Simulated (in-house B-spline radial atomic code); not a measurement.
The outermost shell (largest non-relativistic mean radius) with and without relativity; Dirac values are averaged over j. Computed with a B-spline radial code for spherical atoms: non-relativistic Hartree-Fock and Dirac-Hartree-Fock, averages of the configuration (point nuclei without relativity, finite nuclei with it).

For ions that NIST doesn't list, the configuration is carried over from the isoelectronic series.

```json
{"ion": "N2+", "configuration": "[He] 2s2 2p1", "outermost shell": "2s", "radius non-relativistic (bohr)": "1.1788", "radius Dirac (bohr)": "1.178", "radius change (%)": "-0.071939", "level non-relativistic (eV)": "-56.383", "level Dirac (eV)": "-56.423", "spin-orbit splitting (eV)": "-"}
{"ion": "P2+", "configuration": "[Ne] 3s2 3p1", "outermost shell": "3p", "radius non-relativistic (bohr)": "1.9841", "radius Dirac (bohr)": "1.9836", "radius change (%)": "-0.026514", "level non-relativistic (eV)": "-29.673", "level Dirac (eV)": "-29.664", "spin-orbit splitting (eV)": "0.073556"}
{"ion": "As2+", "configuration": "[Ar] 3d10 4s2 4p1", "outermost shell": "?", "radius non-relativistic (bohr)": "?", "radius Dirac (bohr)": "?", "radius change (%)": "?", "level non-relativistic (eV)": "?", "level Dirac (eV)": "?", "spin-orbit splitting (eV)": "?"}
{"ion": "Sb2+", "configuration": "[Kr] 4d10 5s2 5p1", "outermost shell": "5p", "radius non-relativistic (bohr)": "2.559", "radius Dirac (bohr)": "2.5312", "radius change (%)": "-1.0872", "level non-relativistic (eV)": "-24.102", "level Dirac (eV)": "-24.23", "spin-orbit splitting (eV)": "0.81526"}
{"ion": "Bi2+", "configuration": "[Xe] 4f14 5d10 6s2 6p1", "outermost shell": "?", "radius non-relativistic (bohr)": "?", "radius Dirac (bohr)": "?", "radius change (%)": "?", "level non-relativistic (eV)": "?", "level Dirac (eV)": "?", "spin-orbit splitting (eV)": "?"}
{"ion": "Mc2+", "configuration": "[Rn] 5f14 6d10 7s2 7p1", "outermost shell": "7p", "radius non-relativistic (bohr)": "3.0162", "radius Dirac (bohr)": "2.7796", "radius change (%)": "-7.8443", "level non-relativistic (eV)": "-20.965", "level Dirac (eV)": "-22.612", "spin-orbit splitting (eV)": "7.4336"}
```

Task: Fill in the row of As2+.

Result: outermost shell: 4p; radius non-relativistic (bohr): 2.1793; radius Dirac (bohr): 2.1705; radius change (%): -0.40309; level non-relativistic (eV): -27.542; level Dirac (eV): -27.581; spin-orbit splitting (eV): 0.36705.

Task: Fill in the row of Bi2+.

Result: outermost shell: 6p; radius non-relativistic (bohr): 2.7399; radius Dirac (bohr): 2.6428; radius change (%): -3.5461; level non-relativistic (eV): -22.757; level Dirac (eV): -23.291; spin-orbit splitting (eV): 2.6119.

Time and hardware: 12 timed runs behind this needed 0.03 to 2.4 s of wall time each (median 0.48 s), on one thread (processor not recorded).
